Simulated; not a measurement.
Results of a calculation; reference values are marked as such.
Task: The mean radii <r> (bohr) of the occupied orbitals of an atom or ion are listed with their occupations. Code: a radial shooting solver on a logarithmic mesh with Libxc functionals. Model: Dirac Kohn-Sham, PBEsol, spin-unpolarised, spherical densities, point nucleus.

| orbital | occ. | <r> |
|---|---|---|
| 1s1/2 | 2 | 0.01158 |
| 2s1/2 | 2 | 0.04771 |
| 2p1/2 | 2 | 0.03803 |
| 2p3/2 | 4 | 0.04975 |
| 3s1/2 | 2 | 0.1251 |
| 3p1/2 | 2 | 0.1168 |
| 3p3/2 | 4 | 0.1378 |
| 3d3/2 | 4 | 0.1180 |
| 3d5/2 | 6 | 0.1240 |
| 4s1/2 | 2 | 0.2696 |
| 4p1/2 | 2 | 0.2665 |
| 4p3/2 | 4 | 0.3061 |
| 4d3/2 | 4 | 0.2992 |
| 4d5/2 | 6 | 0.3104 |
| 4f5/2 | 6 | 0.2921 |
| 4f7/2 | 8 | 0.2974 |
| 5s1/2 | 2 | 0.5452 |
| 5p1/2 | 2 | 0.5607 |
| 5p3/2 | 4 | 0.6435 |
| 5d3/2 | 4 | 0.6998 |
| 5d5/2 | 6 | 0.7277 |
| 6s1/2 | 2 | 1.194 |
| 6p1/2 | 2 | 1.320 |
| 6p3/2 | 4 | 1.578 |
| 5f5/2 | 6 | 0.9944 |
| 5f7/2 | 7 | 1.026 |

Name the element and its charge. Open shells, if any, fill j = l - 1/2 first.

Result: Z = 102, nobelium, charge +3: No3+ in [Rn] 5f13. The 1s radius gives Z: for a bare nucleus <r> = (2 gamma + 1)/(2Z) with gamma = sqrt(1 - (Z/c)^2), 0.01145 bohr for Z = 102, and screening makes it slightly larger (0.01158 here). The occupations add up to 99, and the charge is Z minus that.

The calculation behind this took 0.22 s (wall time) on one thread (processor not recorded).
